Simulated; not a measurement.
Ac3+, 86 electrons, occupied as [Hg] 6p4 5f2 (not the ground configuration).

Calculated with a radial shooting solver on a logarithmic mesh with Libxc functionals: Dirac Kohn-Sham, PBE, spin-unpolarised, spherical densities, finite nucleus; open shells fill j = l - 1/2 first; Fermi nuclear charge, rms radius 5.6697 fm.

Energy parts (hartree):
part                       energy
total                 -25770.8290
kinetic                30998.7227
electron-nucleus      -65945.5541
Hartree                 9625.9266
exchange-correlation    -449.9242

Orbitals (lengths in bohr, moments of r in powers of bohr; r(max) is where P^2 peaks):
[
 {"orbital": "1s1/2", "occ.": "2", "eigenvalue (hartree)": "-3923.982", "r(max)": "0.008617", "<r^4>": "2.337e-07", "small-component weight": "1.18e-01"},
 {"orbital": "2s1/2", "occ.": "2", "eigenvalue (hartree)": "-724.2683", "r(max)": "0.05105", "<r^4>": "0.00003224", "small-component weight": "2.76e-02"},
 {"orbital": "2p1/2", "occ.": "2", "eigenvalue (hartree)": "-698.2247", "r(max)": "0.03672", "<r^4>": "0.00001859", "small-component weight": "2.78e-02"},
 {"orbital": "2p3/2", "occ.": "4", "eigenvalue (hartree)": "-578.8043", "r(max)": "0.04527", "<r^4>": "0.00003335", "small-component weight": "2.38e-02"},
 {"orbital": "3s1/2", "occ.": "2", "eigenvalue (hartree)": "-181.0836", "r(max)": "0.1439", "<r^4>": "0.001150", "small-component weight": "9.42e-03"},
 {"orbital": "3p1/2", "occ.": "2", "eigenvalue (hartree)": "-169.1275", "r(max)": "0.1334", "<r^4>": "0.0009799", "small-component weight": "9.38e-03"},
 {"orbital": "3p3/2", "occ.": "4", "eigenvalue (hartree)": "-141.8597", "r(max)": "0.1504", "<r^4>": "0.001502", "small-component weight": "8.22e-03"},
 {"orbital": "3d3/2", "occ.": "4", "eigenvalue (hartree)": "-122.4821", "r(max)": "0.1160", "<r^4>": "0.0009600", "small-component weight": "8.11e-03"},
 {"orbital": "3d5/2", "occ.": "6", "eigenvalue (hartree)": "-116.8550", "r(max)": "0.1206", "<r^4>": "0.001087", "small-component weight": "7.81e-03"},
 {"orbital": "4s1/2", "occ.": "2", "eigenvalue (hartree)": "-45.49641", "r(max)": "0.3210", "<r^4>": "0.02383", "small-component weight": "3.37e-03"},
 {"orbital": "4p1/2", "occ.": "2", "eigenvalue (hartree)": "-40.14134", "r(max)": "0.3172", "<r^4>": "0.02448", "small-component weight": "3.27e-03"},
 {"orbital": "4p3/2", "occ.": "4", "eigenvalue (hartree)": "-33.15740", "r(max)": "0.3507", "<r^4>": "0.03629", "small-component weight": "2.82e-03"},
 {"orbital": "4d3/2", "occ.": "4", "eigenvalue (hartree)": "-24.50388", "r(max)": "0.3393", "<r^4>": "0.03907", "small-component weight": "2.61e-03"},
 {"orbital": "4d5/2", "occ.": "6", "eigenvalue (hartree)": "-23.20871", "r(max)": "0.3491", "<r^4>": "0.04366", "small-component weight": "2.50e-03"},
 {"orbital": "4f5/2", "occ.": "6", "eigenvalue (hartree)": "-11.86835", "r(max)": "0.3000", "<r^4>": "0.05056", "small-component weight": "2.16e-03"},
 {"orbital": "4f7/2", "occ.": "8", "eigenvalue (hartree)": "-11.54218", "r(max)": "0.3043", "<r^4>": "0.05344", "small-component weight": "2.11e-03"},
 {"orbital": "5s1/2", "occ.": "2", "eigenvalue (hartree)": "-10.28023", "r(max)": "0.6753", "<r^4>": "0.4621", "small-component weight": "1.03e-03"},
 {"orbital": "5p1/2", "occ.": "2", "eigenvalue (hartree)": "-8.26309", "r(max)": "0.6979", "<r^4>": "0.5701", "small-component weight": "9.43e-04"},
 {"orbital": "5p3/2", "occ.": "4", "eigenvalue (hartree)": "-6.70075", "r(max)": "0.7702", "<r^4>": "0.8596", "small-component weight": "7.93e-04"},
 {"orbital": "5d3/2", "occ.": "4", "eigenvalue (hartree)": "-3.75755", "r(max)": "0.8452", "<r^4>": "1.612", "small-component weight": "6.05e-04"},
 {"orbital": "5d5/2", "occ.": "6", "eigenvalue (hartree)": "-3.53297", "r(max)": "0.8699", "<r^4>": "1.831", "small-component weight": "5.73e-04"},
 {"orbital": "5f5/2", "occ.": "2", "eigenvalue (hartree)": "-0.72035", "r(max)": "1.268", "<r^4>": "31.10", "small-component weight": "1.93e-04"},
 {"orbital": "5f7/2", "occ.": "0", "eigenvalue (hartree)": "-0.70345", "r(max)": "1.298", "<r^4>": "34.17", "small-component weight": "1.84e-04"},
 {"orbital": "6s1/2", "occ.": "2", "eigenvalue (hartree)": "-2.21928", "r(max)": "1.473", "<r^4>": "11.85", "small-component weight": "2.39e-04"},
 {"orbital": "6p1/2", "occ.": "2", "eigenvalue (hartree)": "-1.66217", "r(max)": "1.621", "<r^4>": "19.20", "small-component weight": "1.89e-04"},
 {"orbital": "6p3/2", "occ.": "2", "eigenvalue (hartree)": "-1.41329", "r(max)": "1.810", "<r^4>": "29.80", "small-component weight": "1.53e-04"}
]

The highest occupied level is 5f5/2 at -19.602 eV. Summed over all electrons, <r^2> = 51.63 bohr^2, which gives a Langevin (diamagnetic) susceptibility term of -40.9 x 10^-6 cm^3/mol. The electron density at the nucleus is 4.846e+06 e/bohr^3.

Run on one thread of a shared host, so times are rough (Intel(R) Xeon(R) Platinum 8375C CPU @ 2.90GHz): 0.19 s of CPU time, 0.2 s wall, 15 iterations on 2259 mesh points.
